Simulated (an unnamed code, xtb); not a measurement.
One start, two levels: C2H8Cl2Si2 (intended: SMILES C[Si@H](Cl)C[SiH2]Cl), torsions set: Cl3-Si2-C4-Si5 = 0 deg, Si2-C4-Si5-Cl6 = -60 deg, H7-C1-Si2-Cl3 = 180 deg.

```xyz
14

C      1.7924    -0.6369     1.1670
Si     0.9925     0.3794    -0.1784
Cl     0.4162     2.2288     0.6183
C     -0.4964    -0.5420    -0.8364
Si    -2.0546     0.4615    -0.5874
Cl    -2.3639     0.8453     1.4483
H      2.1011    -1.6191     0.7539
H      1.0676    -0.7934     1.9920
H      2.6836    -0.1014     1.5538
H      1.9643     0.5877    -1.2622
H     -0.3562    -0.7172    -1.9228
H     -0.5919    -1.5183    -0.3185
H     -1.9546     1.7293    -1.3259
H     -3.1998    -0.3038    -1.1018
```
Charge 0, spin multiplicity 1.

With GFN2-xTB as run in xtb 6.7.1 the first stationary point (very flat minimum (lowest mode 19 cm⁻¹; its symmetry is not resolved)) lies 8.33 kcal/mol below the start; the intended bonds are there; point group C1.

Task: What does PBE0/def2-TZVP, restricted as run in the unnamed code give from the same start?

Result: The same connectivity: the first stationary point (very flat minimum (lowest mode 12 cm⁻¹; its symmetry is not resolved)) lies 6.44 kcal/mol below the start; the intended bonds are there; point group C1.
Distances (Å): C1–Si2 1.856, C1–H7 1.094, C1–H8 1.091, C1–H9 1.092, Si2–Cl3 2.069, Si2–C4 1.869, Si2–H10 1.485, C4–Si5 1.861, C4–H11 1.098, C4–H12 1.097, Si5–Cl6 2.065, Si5–H13 1.480, Si5–H14 1.483; angles (°): Si2–C1–H7 110.2, Si2–C1–H8 111.4, Si2–C1–H9 110.0, H7–C1–H8 108.2, H7–C1–H9 108.3, H8–C1–H9 108.7, C1–Si2–Cl3 109.1, C1–Si2–C4 114.2, C1–Si2–H10 110.5, Cl3–Si2–C4 108.1, Cl3–Si2–H10 105.9, C4–Si2–H10 108.7, Si2–C4–Si5 119.8, Si2–C4–H11 107.1 (the first ones only). PBE0: Another start of this set ends 0.40 kcal/mol lower at this level (same bonds; that end against this one: another conformation, C–Si–C–Si torsions 170° against 65°; C1). Bonds are judged by distance (1.2 times the sum of covalent radii, 1.32 for bridging hydrogen, 1.5 where pieces are held stiffly; atoms across a flat four-ring of two O, N, S or halogen bridges, and doubly bridged s-block atoms, are not joined).
